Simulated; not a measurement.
The structure below was handed to an optimiser as a first guess. AlCl2, start shape: linear.

```xyz
3

Al     0.0000     0.0000     0.0000
Cl     0.0000     0.0000     2.3133
Cl     0.0000     0.0000    -2.3133
```
Charge 0, spin multiplicity 2.

The numbers are results of B3LYP (VWN5)/def2-TZVP, unrestricted, not measurements.

After 5 energy evaluations the energy has fallen by 0.203 eV and the intended bonds are there, in a shape that is linear. The end point (D∞h): saddle of order 2, 217i, 217i cm⁻¹. The lowest imaginary mode moves mainly Al1. The symmetry of the start probably held the run here.
Followed downhill from there, the structure relaxes by a further 0.68 eV and now the bonds are those of the previous point, in a shape that is bent, 120° (now against before: Al–Cl 2.12 against 2.17 Å; sorted bond angles differing by up to 60°). The end point (C2v): minimum.

Final distances Al1–Cl2 2.116 Å, Al1–Cl3 2.116 Å; angles at Al1 120°.

At the end point <S²> = 0.75. Bonds are judged by distance (1.2 times the sum of covalent radii, 1.32 for bridging hydrogen, 1.5 where pieces are held stiffly; atoms across a flat four-ring of two O, N, S or halogen bridges, and doubly bridged s-block atoms, are not joined).
